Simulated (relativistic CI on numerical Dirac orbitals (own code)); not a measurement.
# Line list: Electric-dipole lines, Bk XXXVI

Calculated at this level of theory: Dirac-Coulomb-Breit CI, separate exchange-only KLI orbitals for each configuration, a model potential for QED, unscaled Slater integrals (own radial code, finite nucleus).

Configurations in the expansion (outside the closed core [Kr]): 4d10.4f14.5s2, 4d10.4f14.5s.5p, 4d10.4f14.5s.5d, 4d10.4f14.5s.5f, 4d10.4f13.5s2.5p, 4d10.4f14.5p.5d, 4d10.4f14.5s.5g, 4d10.4f13.5s2.5d, 4d10.4f14.5s.6s, 4d10.4f14.5p.5g, 4d10.4f14.5d.5f, 4d10.4f14.5s.6p, 4d10.4f13.5s2.5f, 4d10.4f14.5s.6d, 4d10.4f13.5s2.6s, 4d9.4f14.5s2.5p, 4d10.4f14.5p2, 4d10.4f13.5p3, 4d10.4f13.5p2.5d, 4d10.4f14.5d2, 4d10.4f13.5p.5d2, 4d10.4f13.5d3, 4d10.4f14.5f2, 4d10.4f13.5p.5f2, 4d10.4f13.5d.5f2, 4d10.4f14.5p.5f, 4d10.4f13.5p2.5f, 4d10.4f13.5p.5d.5f, 4d10.4f14.5g2, 4d10.4f13.5p.5g2, 4d10.4f13.5d.5g2, 4d10.4f14.5d.5g, 4d10.4f13.5p.5d.5g, 4d10.4f13.5d2.5g. Double excitations out of closed p, d and f shells are left out; levels of such configurations are missing from the list, as are those of other unlisted configurations, and high levels can miss mixing partners. These lack a partner that the ground configuration has and come out too high: 4d10.4f13.5s2.6s, 4d9.4f14.5s2.5p, 4d10.4f13.5s2.5f.

| λ vac (Å) | Lower | Upper | A (s⁻¹) | gf | Branching (%) |
| --- | --- | --- | --- | --- | --- |
| 27.929 | 4d10.4f13.5s2.5p 3G_3 [11] | 4d9.4f14.5s2.5p 3F°_2 [181] | 4.94e+12 | 2.89e+00 | 92.6 |
| 30.883 | 4d10.4f13.5s2.5p 3D_3 [9] | 4d9.4f14.5s2.5p 3P°_2 [134] | 4.04e+12 | 2.89e+00 | 96.1 |
| 30.902 | 4d10.4f13.5s2.5p 3G_4 [10] | 4d9.4f14.5s2.5p 3F°_3 [135] | 3.56e+12 | 3.56e+00 | 91.0 |
| 53.182 | 4d10.4f13.5s2.5p 3G_4 [10] | 4d10.4f13.5s2.5d 3G°_4 [44] | 8.25e+11 | 3.15e+00 | 55.6 |
| 53.301 | 4d10.4f13.5s2.5p 3D_3 [9] | 4d10.4f13.5s2.5d 3F°_3 [43] | 1.05e+12 | 3.14e+00 | 73.6 |
| 53.580 | 4d10.4f14.5p2 1D_2 [8] | 4d10.4f14.5p.5d 3F°_3 [38] | 7.96e+11 | 2.40e+00 | 36.5 |
| 53.694 | 4d10.4f13.5s2.5p 3G_3 [11] | 4d10.4f13.5s2.5d 3H°_4 [48] | 1.40e+12 | 5.46e+00 | 96.0 |
| 53.758 | 4d10.4f13.5s2.5p 3G_4 [10] | 4d10.4f13.5s2.5d 3H°_5 [42] | 1.42e+12 | 6.75e+00 | 96.5 |
| 54.041 | 4d10.4f13.5p3 3G_5 [63] | 4d10.4f13.5p2.5d 3H°_6 [219] | 1.93e+12 | 1.10e+01 | n/a |
| 54.180 | 4d10.4f13.5s2.5p 3D_3 [9] | 4d10.4f13.5s2.5d 3P°_2 [41] | 1.28e+12 | 2.81e+00 | 96.3 |
| 54.377 | 4d10.4f14.5p2 3P_0 [4] | 4d10.4f14.5p.5d 3D°_1 [24] | 1.77e+12 | 2.35e+00 | 94.0 |
| 54.532 | 4d10.4f14.5s.5p 3P°_1 [3] | 4d10.4f14.5s.5d 3D_2 [14] | 1.51e+12 | 3.37e+00 | 97.7 |
| 65.494 | 4d10.4f14.5s.5p 3P°_2 [5] | 4d10.4f14.5p2 3P_2 [17] | 6.44e+11 | 2.07e+00 | 42.1 |
| 66.341 | 4d10.4f14.5s.5d 3D_2 [14] | 4d10.4f14.5p.5d 3F°_3 [38] | 1.19e+12 | 5.51e+00 | 54.7 |
| 66.666 | 4d10.4f14.5s2 1S_0 [1] | 4d10.4f14.5s.5p 1P°_1 [6] | 1.01e+12 | 2.02e+00 | 100.0 |
| 69.317 | 4d10.4f14.5s.5d 3D_3 [15] | 4d10.4f14.5p.5d 3F°_4 [39] | 9.60e+11 | 6.22e+00 | 99.9 |
| 69.802 | 4d10.4f14.5s.5p 1P°_1 [6] | 4d10.4f14.5p2 3P_2 [17] | 8.83e+11 | 3.23e+00 | 57.7 |
| 72.758 | 4d10.4f14.5p.5d 3F°_2 [19] | 4d10.4f14.5p.5f 3G_3 [64] | 7.58e+11 | 4.21e+00 | 91.0 |
| 73.374 | 4d10.4f13.5s2.5d 3H°_5 [42] | 4d10.4f13.5s2.5f 3I_6 [131] | 8.33e+11 | 8.74e+00 | 95.5 |
| 75.457 | 4d10.4f14.5p.5d 3F°_3 [38] | 4d10.4f14.5p.5f 3F_4 [107] | 1.03e+12 | 7.94e+00 | 62.3 |
| 78.770 | 4d10.4f14.5p.5d 3F°_4 [39] | 4d10.4f14.5p.5f 3G_5 [109] | 9.47e+11 | 9.69e+00 | 65.5 |
| 80.095 | 4d10.4f13.5s2.5d 3H°_6 [50] | 4d10.4f13.5s2.5f 3I_7 [142] | 7.03e+11 | 1.01e+01 | 99.9 |
| 80.285 | 4d10.4f14.5s.5d 3D_3 [15] | 4d10.4f14.5s.5f 3F°_4 [33] | 4.57e+11 | 3.97e+00 | 99.7 |
| 83.655 | 4d10.4f14.5p2 3P_2 [17] | 4d10.4f14.5p.5d 3D°_3 [45] | 9.66e+11 | 7.09e+00 | 54.5 |
| 85.181 | 4d10.4f13.5s2.5p 3G_5 [20] | 4d10.4f13.5s2.5d 3H°_6 [50] | 5.05e+11 | 7.15e+00 | 100.0 |
| 85.190 | 4d10.4f13.5s2.5p 3G_4 [26] | 4d10.4f13.5s2.5d 3H°_5 [61] | 5.04e+11 | 6.03e+00 | 99.8 |
| 85.501 | 4d10.4f14.5s.5p 3P°_2 [5] | 4d10.4f14.5s.5d 3D_3 [15] | 4.87e+11 | 3.74e+00 | 100.0 |
| 86.740 | 4d10.4f14.5p2 3P_1 [7] | 4d10.4f14.5p.5d 3P°_2 [28] | 4.04e+11 | 2.28e+00 | 77.7 |
| 87.379 | 4d10.4f14.5p2 1D_2 [8] | 4d10.4f14.5p.5d 3F°_3 [29] | 3.30e+11 | 2.65e+00 | 87.4 |
| 89.669 | 4d10.4f14.5s.5p 1P°_1 [6] | 4d10.4f14.5s.5d 1D_2 [16] | 3.28e+11 | 1.98e+00 | 63.2 |

Terms are leading LS components. Brackets give the number of a level in order of energy, since labels repeat. The list gives strong lines, with weight on those to low levels, without lines whose two gauges differ by over a factor of 2.5, among the lowest 400 of 10579 levels, so that lines to higher ones, which can be the strongest, are missing. Levels whose partners in the same complex of configurations lie outside the list can be far off, and so can their lines. Rates are taken at the computed energies, electric ones in the length gauge.

At this charge energies of transitions that change n are usually good to better than 1 %, and those within a shell (Δn = 0) to a few per cent.

LS names give the leading component of a level, which can be under half, so a name can repeat, a term be missing and a line seem to break the LS rules.

Timing: the run behind this took 10 s (wall time) on one thread of Intel Xeon 6975P-C (Granite Rapids). The host was shared with other jobs, which can slow a run.
